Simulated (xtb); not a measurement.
The xtb input:
```
$ xtb mol.xyz --gfn 0 --grad --json

# file mol.xyz
19

C     -1.02746062    -0.80371299     1.46434475
C     -0.74373712     0.01639828     0.24598010
C     -1.59129193     0.96172099    -0.12646761
F     -1.39032724     1.73608407    -1.21477901
C      0.50691632    -0.26617688    -0.55163873
C      0.29148892    -1.46810219    -1.47513336
C      1.72269856    -0.50369535     0.34936205
O      1.87692767     0.59894538     1.21676545
H     -0.31158495    -0.55609502     2.24595766
H     -2.02844664    -0.60539193     1.83745066
H     -0.93890429    -1.86522400     1.24134097
H     -2.51225241     1.21774506     0.37554419
H      0.71807672     0.61463748    -1.16472565
H      0.08772913    -2.36793132    -0.89880917
H      1.17705170    -1.64170097    -2.08194115
H     -0.55036131    -1.28161703    -2.13651593
H      2.61104151    -0.62183918    -0.28761194
H      1.59273281    -1.43193555     0.92489524
H      2.70075702     0.50444144     1.70461943
```

Question: What is the computed HOMO-LUMO gap (GFN0-xTB (xtb))?

Answer: 4.59 eV

Question: Estimate the partial charges in atom order that GFN0-xTB returns for this input.

Answer: C1 -0.36, C2 0.01, C3 0.06, F4 -0.23, C5 0.06, C6 -0.44, C7 0.08, O8 -0.56, H9 0.16, H10 0.12, H11 0.12, H12 0.08, H13 0.10, H14 0.14, H15 0.13, H16 0.16, H17 0.04, H18 0.05, H19 0.29

Question: What is the computed total energy (GFN0-xTB)?

Answer: -25.8916 Eh
